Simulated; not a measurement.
Reactions of ClGeH₅OSi, SMILES `Cl[SiH2][O][GeH3]`.

Gas-phase electronic energies from the program, PBE0-D4/def2-TZVP geometries. CCSD(T)/CBS adds triple-zeta CCSD(T) − MP2 to the extrapolated MP2 energy (def2 sets, frozen cores). This one scheme is used for every species. DFT in def2-TZVPP. For Ge outer-core shells are correlated without core-valence functions, which leaves a few kJ/mol of doubt a bond. Scalar relativity is left out up to krypton. One conformer a species, not always the lowest. Close contacts that the SMILES don't draw, and that count in the energies: Cl···Al 2.53 Å in `[AlH2][SiH2][SiH2]Cl`.

```
                                                                                 reaction  PBE-D4 (eV)  CCSD(T)/CBS(def2) (eV)
    `Cl[SiH2][O][GeH3]` + `BN(C)[SiH2][SiH3]` → `BN([SiH2][SiH3])[SiH2]Cl` + `C[O][GeH3]`         0.89                    0.96
                      `Cl[SiH2][O][GeH3]` + `BC[SiH3]` → `BC[SiH2]Cl` + `[SiH3][O][GeH3]`         0.20                    0.18
                                                 `Cl[SiH2][O][GeH3]` → `O[SiH](Cl)[GeH3]`         0.09                    0.30
                `Cl[SiH2][O][GeH3]` + `C[SiH](F)CN` → `F[SiH2][O][GeH3]` + `C[SiH](Cl)CN`        -0.08                   -0.09
`Cl[SiH2][O][GeH3]` + `[AlH2][SiH2][SiH2]Cl` → `[AlH2][SiH2][GeH3]` + `Cl[SiH2]O[SiH2]Cl`        -0.63                   -0.78
                                     `Cl[SiH2][O][GeH3]` + H₂ → `[SiH3]Cl` + `[OH][GeH3]`         0.98                    1.09
                      `Cl[SiH2][O][GeH3]` + `CO[SiH2]C` → `CO[SiH2][GeH3]` + `CO[SiH2]Cl`         1.11                    1.33
                        `Cl[SiH2][O][GeH3]` + `CC1=CO1` → `[GeH3][C]1=CO1` + `CO[SiH2]Cl`         1.09                    1.09
                                       `Cl[SiH2][O][GeH3]` + H₂ → `[SiH3][O][GeH3]` + HCl         0.99                    1.00
      `Cl[SiH2][O][GeH3]` + `C[SiH2][NH][GeH3]` → `[GeH3][NH][GeH3]` + `C[SiH2]O[SiH2]Cl`        -0.19                   -0.23
```

Largest T1 diagnostic: 0.029, for `CC1=CO1`, so its coupled-cluster energy is less sure.

Wall times of runs on species here (2 to 15 atoms): PBE-D4/def2-TZVPP single point (26 runs), 0.1 to 5.5 s each on 2 to 4 threads, plus one NVIDIA H100 GPU for one of the runs; PBE0-D4/def2-TZVPP single point (26 runs), 0.05 to 7.5 s each on 2 to 4 threads, plus one NVIDIA H100 GPU for one of the runs; CCSD(T)/def2-TZVPP single point (26 runs), 0.1 s to 18 min each on 2 to 4 threads, plus one NVIDIA H100 GPU for 2 of the runs; PBE0-D4/def2-TZVP vibrational analysis (22 runs), 0.15 s to 7.6 min each on 2 to 4 threads. They ran on various AMD EPYC, Arm Neoverse and Intel Xeon processors (where recorded). Some hosts and some GPUs were shared, and the program was a development build.
